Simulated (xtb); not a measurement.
xtb input (GFN2-xTB):

```bash
xtb mol.xyz --gfn 2 --ohess tight --chrg 1 --uhf 0
```
mol.xyz:
```
7

N      0.01742262     0.61702156    -0.13006038
H     -0.53945177    -0.12569441    -0.55841282
H     -0.33109314     1.47381607    -0.56816506
H      1.00680793     0.46455493    -0.56700445
F     -0.27384958    -1.82927111     0.22178462
H      0.01227487    -1.17537479     0.82098199
H      0.05462751     0.57243368     0.86840054
```

End of the output:

```
       2    201.20    -0.63271 ( 99.62%)    -0.64364 (  0.38%)    -0.63275
       3    254.10    -0.50744 ( 99.85%)    -0.57459 (  0.15%)    -0.50754
   ------------------------------------------------------------------------

   temp. (K)  partition function   enthalpy   heat capacity  entropy
                                   cal/mol     cal/K/mol   cal/K/mol   J/K/mol
 298.15  VIB   5.57                 1481.256      9.146      8.382
         ROT  0.103E+05              888.752      2.981     21.336
         INT  0.572E+05             2370.008     12.127     29.719
         TR   0.227E+27             1481.254      4.968     36.821
         TOT                        3851.2622    17.0947    66.5392   278.4001

       T/K    H(0)-H(T)+PV         H(T)/Eh          T*S/Eh         G(T)/Eh
   ------------------------------------------------------------------------
    298.15    0.613738E-02    0.631513E-01    0.316149E-01    0.315364E-01
   ------------------------------------------------------------------------

         :::::::::::::::::::::::::::::::::::::::::::::::::::::
         ::                  THERMODYNAMIC                  ::
         :::::::::::::::::::::::::::::::::::::::::::::::::::::
         :: total free energy          -9.712507025705 Eh   ::
         ::.................................................::
         :: total energy               -9.744043421431 Eh   ::
         :: zero point energy           0.057013948250 Eh   ::
         :: G(RRHO) w/o ZPVE           -0.025477552525 Eh   ::
         :: G(RRHO) contrib.            0.031536395726 Eh   ::
         :::::::::::::::::::::::::::::::::::::::::::::::::::::

optimized geometry written to: xtbopt.xyz

           -------------------------------------------------
          | TOTAL ENERGY               -9.744043421431 Eh   |
          | TOTAL ENTHALPY             -9.680892096149 Eh   |
          | TOTAL FREE ENERGY          -9.712507025705 Eh   |
          | GRADIENT NORM               0.001180567375 Eh/α |
          | HOMO-LUMO GAP              11.473112906610 eV   |
           -------------------------------------------------

------------------------------------------------------------------------
------------------------------------------------------------------------
 total:
 SCF:
 ANC optimizer:
 analytical hessian:
Note: The following floating-point exceptions are signalling: IEEE_UNDERFLOW_FLAG IEEE_DENORMAL
normal termination of xtb
```
